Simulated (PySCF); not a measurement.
# How methods differ on the excitation energy of Fm⁺

Fm⁺ [Rn] 5f12 7s1 (high-spin determinant) → Fm⁺ [Rn] 5f11 7s2 (high-spin determinant), as a difference of total energies. Computed with PySCF 2.14 in cc-pVDZ-X2C (9s8p6d4f1g, 100 functions), with scalar relativity by spin-free X2C-1e. Correlated levels: valence: [Xe] 4f14 5d10 frozen; valence and next inner shell: [Kr] 4d10 4f14 frozen. The calculations carry no spin-orbit coupling.

| method | excitation energy (eV) |
| --- | --- |
| UHF | 0.886 |
| LDA | 3.573 |
| PBE | 3.407 |
| PBE0 | 2.950 |
| r2SCAN | 3.011 |
| MP2 (valence) | 2.949 |
| SCS-MP2 (valence) | 2.651 |
| MP2 (valence and next inner shell) | 2.923 |
| SCS-MP2 (valence and next inner shell) | 2.549 |

How much does correlation contribute at MP2 (valence and next inner shell)?

2.923 − (0.886) = 2.037 eV, measured against UHF.

A first-order spin-orbit estimate (lowest level to lowest level, LS coupling) adds -0.385 eV.

One determinant can mix LS terms or lose the atom's symmetry, so its energy needn't be that of a pure term.
